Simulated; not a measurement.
Total energies of Be(vinyl)2 (C₄H₆Be) from the program at r2SCAN-D4/def2-TZVP, gas phase (1 Eh = 27.2114 eV = 2625.5 kJ/mol). The reference geometry is relaxed at PBE0-D4/def2-SVP.

```json
{"state": "charge 0 singlet", "geometry": "reference", "energy (Eh)": "-170.66900"}
{"state": "charge 1 doublet", "geometry": "reference", "energy (Eh)": "-170.32101"}
{"state": "free Be atom (singlet)", "geometry": "–", "energy (Eh)": "-14.64790"}
{"state": "free C atom (triplet)", "geometry": "–", "energy (Eh)": "-37.83292"}
{"state": "free H atom (doublet)", "geometry": "–", "energy (Eh)": "-0.49993"}
```

Problem. Work out the vertical ionisation energy to the doublet.

Solution. E(charge 1 doublet) − E(charge 0 singlet) = -170.32101 − (-170.66900) = 0.34799 Eh = 9.47 eV. For comparison, −ε of the highest occupied level is 6.91 eV at this level, 2.56 eV less.

Problem. What is the binding energy per atom against free atoms?

Solution. Atoms: 1 × (-14.64790) + 4 × (-37.83292) + 6 × (-0.49993) = -168.97916 Eh. Binding: -168.97916 − (-170.66900) = 1.68984 Eh = 45.98 eV, or 4.18 eV for each of 11 atoms (no zero-point energy, no counterpoise term).

At r2SCAN-D4/def2-TZVP the gap within one spin of the charge 1 doublet nearly closes, so an electron or hole may be smeared out by delocalisation error.

Cost: of two timed runs behind this (r2SCAN-D4/def2-TZVP single point; inputs of 11 atoms), the shorter took 6.5 s of wall time and the longer 15 s, on 2 threads of Arm Neoverse N1. Launch command: `dft run in.yaml --threads 2 --pin off --events-out ev --progress --plain --max-ram 4352MiB`. The hosts were shared, and the program was a development build.
